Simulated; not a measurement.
Reactions of `C[SiH2]C1N=CO1`.

Isolated molecules relaxed with PBE0-D4/def2-TZVP; ΔE leaves out vibrations. CBS: MP2 limit from def2 TZ/QZ plus the TZ coupled-cluster correction, frozen cores. This one scheme is used for every species. Each species was taken in one conformer, which may not be the lowest.

```tsv
reaction	CCSD(T)/CBS(def2) (kJ/mol)
`C[SiH2]C1N=CO1` + `[NH2][AlH2]` → `C[SiH2][NH][AlH2]` + `C1=NCO1`	-61
`C[SiH2]C1N=CO1` + H–F → `C[SiH2]F` + `C1=NCO1`	-139
`C[SiH2]C1N=CO1` + `N[PH][AlH2]` → `C[SiH2]N[PH][AlH2]` + `C1=NCO1`	-63
`C[SiH2]C1N=CO1` + `N[SiH2]F` → `C[SiH2]N[SiH2]F` + `C1=NCO1`	?
`C[SiH2]C1N=CO1` + `BNC` → `BN(C)[SiH2]C` + `C1=NCO1`	-45
```

(1) Fill in the missing values. (An estimate is asked.)

Largest T1 diagnostic: 0.015, for `C1=NCO1`.

Answers

(1) The program gave: `C[SiH2]C1N=CO1` + `N[SiH2]F` → `C[SiH2]N[SiH2]F` + `C1=NCO1`: -62.9 kJ/mol.

Wall times of runs on species here: PBE0-D4/def2-TZVP vibrational analysis (10 runs), 1.2 s to 9.8 min each. They ran on 2 to 4 threads of various AMD EPYC and Arm Neoverse processors (where recorded). Some shared hosts; development build.
